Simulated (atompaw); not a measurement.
La (Z = 57): PAW (atompaw) pseudisation with PBEsol, scalar-relativistic reference atom.

```json
{"Element": "lanthanum (La)", "Generator": "atompaw 4.2.0.5", "Type": "PAW", "Functional": "PBEsol", "Relativity": "scalar-relativistic", "Frozen core": "[Xe]", "Valence charge": "3", "Reference configuration": "4f0 5d1 6s2 6p0", "Partial waves": "6s (bound): rc 3.00 bohr; 6s channel at 0.6 Ry: rc 3.00 bohr; 6p (bound, empty): rc 3.00 bohr; 6p channel at 1.1 Ry: rc 3.00 bohr; 5d (bound): rc 2.35 bohr; 5d channel at 1 Ry: rc 3.00 bohr; 4f (bound, empty): rc 1.10 bohr; 4f channel at 0.55 Ry: rc 1.10 bohr", "Local potential": "bessel scheme, radius 2.15 bohr", "Core correction": "smooth core density matched at 1.55 bohr", "Augmentation charge": "besselshape compensation charge, radius 2.60 bohr; PAW radius 3.00 bohr; waves and projectors: custom rrkj gramschmidtortho"}
```

All-electron outer shells of the reference configuration (PBEsol, scalar-relativistic, ld1.x):

```json
{"shell": "5s", "level (eV)": "-38.95", "outermost node (bohr)": "0.77", "outermost maximum (bohr)": "1.41"}
{"shell": "5p", "level (eV)": "-22.40", "outermost node (bohr)": "0.83", "outermost maximum (bohr)": "1.58"}
{"shell": "4f", "level (eV)": "-4.39", "outermost node (bohr)": "–", "outermost maximum (bohr)": "0.75"}
{"shell": "6s", "level (eV)": "-3.70", "outermost node (bohr)": "1.86", "outermost maximum (bohr)": "3.79"}
{"shell": "5d", "level (eV)": "-3.10", "outermost node (bohr)": "0.95", "outermost maximum (bohr)": "2.21"}
{"shell": "6p", "level (eV)": "-1.34", "outermost node (bohr)": "2.21", "outermost maximum (bohr)": "4.93"}
```

Q: Does this generation succeed?

A: No. atompaw 4.2.0.5 stopped with "atompaw: The overlap operator has at least one negative eigenvalue!": the overlap operator built from these waves and projectors is not positive definite.

Run time: the atompaw run behind this lasted 8 s of wall time on one thread (processor not recorded).
